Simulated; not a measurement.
Polarisability of the lawrencium ion Lr6+, [Rn] 5f11, at imaginary frequency. Method: scalar-relativistic Kohn-Sham, LB94 model potential, spin-polarised, spherical densities, finite nucleus; open shells are filled with parallel spins first (spin-orbit coupling, left out, can overturn this in heavy ions); Fermi nuclear charge, rms radius 5.95 fm (estimated from 0.836 A^(1/3) + 0.57 fm); computed with a radial shooting solver on a logarithmic mesh with Libxc functionals. Response by self-consistent Sternheimer equations with the Hartree and adiabatic LDA kernel, the relativistic mass of each level held fixed and spin-orbit coupling left out.

| w (hartree) | alpha1(iw) (bohr^3) |
|---|---|
| 0.00266 | 3.322 |
| 0.0143 | 3.321 |
| 0.0360 | 3.321 |
| 0.0697 | 3.317 |
| 0.118 | 3.310 |
| 0.186 | 3.292 |
| 0.280 | 3.255 |
| 0.413 | 3.182 |
| 0.605 | 3.040 |
| 0.892 | 2.778 |
| 1.35 | 2.340 |
| 2.12 | 1.720 |
| 3.59 | 1.032 |
| 6.94 | 0.4488 |
| 17.5 | 0.1081 |

Static values: alpha1 = 3.322 bohr^3 (0.4922 angstrom^3; uncoupled 6.313). C6 = 18.95, triple-dipole C9 = 44.53 atomic units. One-pole (London) frequency 4 C6 / (3 alpha1^2) = 2.290 hartree, against 3.795 for minus the highest occupied eigenvalue.

Run time: the run behind this took 2.3 s of wall time on one thread (processor not recorded).
